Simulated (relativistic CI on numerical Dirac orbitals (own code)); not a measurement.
# Rg IX: computed level list

Computed by Dirac-Coulomb-Breit CI, orbitals from a KLI potential per configuration, a model potential for QED, unscaled Slater integrals (own radial code, finite nucleus).

Configuration list (outside the closed core [Xe] 4f14 5d10 5f14 6s2): 6p⁶6d³, 6p⁶6d²7s, 6p⁶6d²6f, 6p⁶6d²7p, 6p⁶6d7s7p, 6p⁵6d⁴, 6p⁶6d6f7s, 6p⁶6d²6g, 6p⁶6d²7d, 6p⁶6d²8s, 6p⁶6d7s², 6p⁶6f7s², 6p⁶7s²7p, 6p⁶6g7s², 6p⁶7s²7d, 6p⁶6d6f², 6p⁶6f²7s, 6p⁶6f³, 6p⁶6f²7p, 6p⁶6f²6g, 6p⁶6f²7d, 6p⁶6d7p², 6p⁶7s7p², 6p⁶6f7p², 6p⁶7p³, 6p⁶6g7p², 6p⁶7p²7d, 6p⁶6d5g7s, 6p⁶5g7s², 6p⁶5g6f7s, 6p⁶5g7s7p, 6p⁶5g6g7s, 6p⁶5g7s7d, 6p⁶6d6f7p, 6p⁶6f7s7p, 6p⁶6f6g7p, 6p⁶6f7p7d. Double excitations out of closed p, d and f shells are left out; levels of such configurations are missing from the list, as are those of other unlisted configurations, and high levels can miss mixing partners. These lack a partner that the ground configuration has and come out too high: 6p⁶6d²8s.

The lowest level is 6p⁶6d³ ⁴F3/2, with 57 % of that term; Hund's rules for 6p⁶6d³ give ⁴F with J = 3/2, in agreement.

```tsv
No.	Configuration	Term	J	E (cm⁻¹)	%	Landé g	Lifetime (s)
1	6p⁶6d³	⁴F	3/2	0.0	57	0.645	
2	6p⁶6d³	⁴F	5/2	24392.1	87	1.050	2.47e-03
3	6p⁶6d³	⁴P	3/2	30911.8	38	1.227	2.83e-03
4	6p⁶6d³	⁴F	7/2	33713.7	49	1.087	6.10e-02
5	6p⁶6d³	⁴P	1/2	35370.6	57	1.805	7.35e-03
6	6p⁶6d³	²G	9/2	35720.7	43	1.079	1.32e+01
7	6p⁶6d³	⁴P	5/2	54542.1	60	1.392	6.29e-03
8	6p⁶6d³	⁴F	7/2	58754.5	49	1.068	1.11e-03
9	6p⁶6d³	⁴F	9/2	62656.0	53	1.138	1.93e-03
10	6p⁶6d³	⁴P	3/2	66451.8	43	1.169	8.17e-04
11	6p⁶6d³	²P	1/2	67278.0	54	1.530	1.45e-03
12	6p⁶6d³	²H	11/2	73033.9	100	1.090	4.15e-03
13	6p⁶6d³	²D	5/2	74500.1	59	1.162	1.80e-03
14	6p⁶6d³	²F	5/2	77337.2	41	1.119	2.50e-03
15	6p⁶6d³	²F	7/2	80949.2	85	1.113	2.95e-03
16	6p⁶6d³	²D	3/2	92460.1	43	1.099	1.07e-03
17	6p⁶6d³	²G	9/2	95611.0	54	1.135	8.36e-04
18	6p⁶6d²7s	⁴F	3/2	110512.2	52	0.645	4.12e-04
19	6p⁶6d³	²D	3/2	112171.1	51	0.747	5.54e-04
20	6p⁶6d²7s	⁴F	5/2	117272.0	54	1.051	2.10e-04
21	6p⁶6d³	²D	5/2	119393.5	58	1.150	4.78e-04
22	6p⁶6d²7s	⁴P	1/2	134741.9	74	2.402	1.39e-04
23	6p⁶6d²7s	⁴F	7/2	141674.8	91	1.227	1.84e-04
24	6p⁶6d²7s	⁴F	5/2	148041.7	37	1.159	1.52e-04
25	6p⁶6d²7s	⁴P	3/2	152680.6	87	1.598	1.45e-04
26	6p⁶6d²7s	⁴F	9/2	154667.3	60	1.245	1.66e-04
27	6p⁶6d²7s	²F	5/2	157310.4	51	1.158	1.11e-04
28	6p⁶6d²7s	²D	3/2	163429.7	47	1.017	1.24e-04
29	6p⁶6d²7s	²G	7/2	164305.6	68	0.966	1.32e-04
30	6p⁶6d²7s	²P	1/2	171072.7	77	1.031	1.04e-04
```

Energies count from the lowest computed level; lifetimes are radiative, by E1, M1, E2 decay to levels of this space only.

The mean weight of the leading LS term, summed over parents, in these 30 levels is 59 %, and that of the leading jj configuration (from the same eigenvectors) 87 %, so jj coupling describes them better and the LS labels are nominal.

At this charge configurations can still be misplaced by up to about 7 % of their energy. Terms inside the open d or f shell come out 10 to 20 % too wide with unscaled integrals. Levels and lines within the n = 5 or 6 shells can be off by up to 10 % or somewhat more, and those that change n by about 2 %, since core polarisation is missing.

LS names give the leading component of a level, which can be under half, so a name can repeat, a term be missing and a line seem to break the LS rules.

Time and hardware: the run behind this took 4.4 s of wall time on one thread of Intel Xeon 6975P-C (Granite Rapids). The host was shared, so the time is rough.
